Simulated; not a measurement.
`C=[C]([SiH3])[GaH2]` + `B1CN1` → `[GaH2][N]1BC1` + `C=C[SiH3]` at 500 K and 1 bar (ligand exchange at a Ga–C bond).

Computed with an electronic-structure code on PBE0-D4/def2-TZVP structures; ΔE is electronic, products minus reactants. CCSD(T)/CBS adds triple-zeta CCSD(T) − MP2 to the extrapolated MP2 energy (def2 sets, frozen cores). This one scheme is used for every species. For Ga outer-core shells are correlated without core-valence functions, which leaves a few kJ/mol of doubt a bond. Scalar relativity is left out up to krypton.

```
              species  CCSD(T)/CBS energy (Eh)  H − E (kJ/mol)  S (J/(mol·K))
`C=[C]([SiH3])[GaH2]`              -2293.28821           233.3          422.0
              `B1CN1`               -119.91915           167.6          290.3
      `[GaH2][N]1BC1`              -2044.47092           191.0          375.6
          `C=C[SiH3]`               -368.76077           209.7          334.4
```

H − E and S are ideal-gas, rigid-rotor, harmonic terms from PBE0-D4/def2-TZVP. 1 Eh = 2625.50 kJ/mol, R = 8.31446 J/(mol·K).

Problem. By hand: ΔE, ΔH, ΔS and ΔG.

Solution. ΔE = (-2044.47092) + (-368.76077) − (-2293.28821) − (-119.91915) = -0.02433 Eh = -63.9 kJ/mol. Δ(H − E) = 191.0 + 209.7 − 233.3 − 167.6 = -0.2, so ΔH = -64.1 kJ/mol. ΔS = 375.6 + 334.4 − 422.0 − 290.3 = -2.3 J/(mol·K). ΔG = -64.1 − 500 × (-2.3)/1000 = -62.9 kJ/mol.

Problem. By hand: the equilibrium constant, and the temperature at which ΔG would vanish if ΔH and ΔS stayed fixed.

Solution. log₁₀ K = −ΔG/(RT ln 10) = 6.6. ΔG = 0 at ΔH/ΔS = 27870 K, far beyond where these terms or the molecules hold.

The number of gas molecules stays the same, so ΔS is small and ΔH decides. A doubt of 5 kJ/mol in ΔE shifts log₁₀ K by 0.5 here. These are equilibria of isolated gas molecules and say nothing of rates. Largest T1 diagnostic: 0.014 (customary marks: 0.02 for closed shells, 0.045 for open ones).

Wall-clock times of runs on species here (7 to 11 atoms): PBE0-D4/def2-TZVP relaxation (4 runs), 7 to 68 s each; PBE0-D4/def2-TZVP vibrational analysis (4 runs), 29 s to 3.1 min each. They ran on 2 to 4 threads of various Arm Neoverse and Intel Xeon processors (where recorded). Some hosts were shared, so the times are rough. The program was a development build.
